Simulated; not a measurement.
Reactions of CH₂SeTe, SMILES `[Se]=C[TeH]`.

Computed with an electronic-structure code on PBE0-D4/def2-TZVP structures; ΔE is electronic, products minus reactants. CBS: MP2 limit from def2 TZ/QZ plus the TZ coupled-cluster correction, frozen cores. This one scheme is used for every species, atoms too. Functionals use def2-TZVPP. No spin–orbit coupling; open shells (•) take unrestricted orbitals. Spin–orbit coupling would lower the free atoms: a little for C; clearly for Se; strongly for Te. Elements past krypton have def2 core potentials. For Ge, Se, Te outer-core shells are correlated without core-valence functions, so the limit isn't a true one: a few kJ/mol of doubt a bond, and 10 to 20 or more in all where bonds break to atoms. Scalar relativity is left out up to krypton. One conformer a species, not always the lowest.

```csv
reaction,CCSD(T)/CBS(def2) (kJ/mol)
`[Se]=C[TeH]` + CH₃NH₂ → `CNC=[Se]` + H₂Te,-54
`[Se]=C[TeH]` + `PS` → `PSC=[Se]` + H₂Te,-2
`[Se]=C[TeH]` → C• + 2 H• + Se• + Te•,?
`[Se]=C[TeH]` + `BCl` → `ClB[TeH]` + `C=[Se]`,-69
`[Se]=C[TeH]` + `BC` → `CB[TeH]` + `C=[Se]`,-87
`[Se]=C[TeH]` + `N=CS` → `N=C(S)[TeH]` + `C=[Se]`,23
`[Se]=C[TeH]` + `C=C=O` → `O=C=C[TeH]` + `C=[Se]`,17
`[Se]=C[TeH]` + `C[O][GeH3]` → `[GeH3][O]C[TeH]` + `C=[Se]`,?
`[Se]=C[TeH]` + `N[SiH2][AlH2]` → `N[SiH2][AlH][TeH]` + `C=[Se]`,?
```

(1) Fill in the missing values. (Best estimate.)

Largest T1 diagnostic: 0.017, for `PSC=[Se]`.

Results:

(1) Computed: `[Se]=C[TeH]` → C• + 2 H• + Se• + Te•: +1419.3 kJ/mol; `[Se]=C[TeH]` + `C[O][GeH3]` → `[GeH3][O]C[TeH]` + `C=[Se]`: +28.1 kJ/mol; `[Se]=C[TeH]` + `N[SiH2][AlH2]` → `N[SiH2][AlH][TeH]` + `C=[Se]`: -135.0 kJ/mol.

Wall times of runs on species here (3 to 10 atoms): PBE0-D4/def2-TZVPP single point (19 runs), 0.25 to 6 s each; PBE0-D4/def2-TZVP relaxation (19 runs), 1.4 s to 1.8 min each; CCSD(T)/def2-TZVPP single point (19 runs), 0.75 s to 2.5 min each; PBE0-D4/def2-TZVP vibrational analysis (15 runs), 1.5 s to 3.2 min each. They ran on 2 to 4 threads of various AMD EPYC, Arm Neoverse and Intel Xeon processors (where recorded). Some hosts were shared with other jobs. The program was a development build.
